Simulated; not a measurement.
Consider the cleavage of the As–Al bond: `F[B]([SiH3])[AlH][AsH2]` + `CN[SiH3]` → `CN([SiH3])[AsH2]` + `F[B]([AlH2])[SiH3]`.

Isolated molecules relaxed with PBE0-D4/def2-TZVP; ΔE leaves out vibrations. CCSD(T)/CBS is the MP2 limit (def2-TZVPP, def2-QZVPP) plus CCSD(T) − MP2 in def2-TZVPP, frozen cores. DFT in def2-TZVPP. B3LYP here is the variant with VWN-RPA as its local correlation; programs differ in this. For As outer-core shells are correlated without core-valence functions, which leaves a few kJ/mol of doubt a bond. Scalar relativity is left out up to krypton. One conformer a species, not always the lowest.

```csv
level,ΔE (kJ/mol)
PBE-D4,106.2
B3LYP-D4,96.4
r2SCAN,108.8
HF/def2-TZVPP,98.9
CCSD/def2-TZVPP,97.0
CCSD(T)/def2-TZVPP,96.0
HF/def2-QZVPP,97.4
CCSD/CBS(def2),101.3
```

(1) What does CCSD(T)/CBS give? (Estimate.)

Largest T1 diagnostic among the species: 0.015.

Results:

(1) The calculation gave: +100.3 kJ/mol. The listed levels differ from it by 5.9, -3.9, 8.5, -1.4, -3.3, -4.3, -2.9, 1.0 kJ/mol.

The D4 term adds −8.3 kJ/mol with B3LYP and −4.0 kJ/mol with PBE0; it sums over pairs of atoms, weighted by their polarisabilities, and B3LYP, whose exchange is more repulsive, gets the larger term.

CCSD(T)/CBS has its own doubt, a few kJ/mol and more with outer-core shells, so smaller differences from it don't rank the levels.

Wall-clock times of runs on species here (9 to 12 atoms): PBE-D4/def2-TZVPP single point (4 runs), 3.1 to 4.6 s each; B3LYP-D4/def2-TZVPP single point (4 runs), 5.5 to 8.5 s each; PBE0-D4/def2-TZVP relaxation (4 runs), 33 s to 2.3 min each; PBE0-D4/def2-TZVP vibrational analysis (3 runs), 2.2 to 5.1 min each. They ran on 2 to 4 threads of Arm Neoverse V1 or Arm Neoverse V2 (where recorded). Some hosts were shared, and the program was a development build.
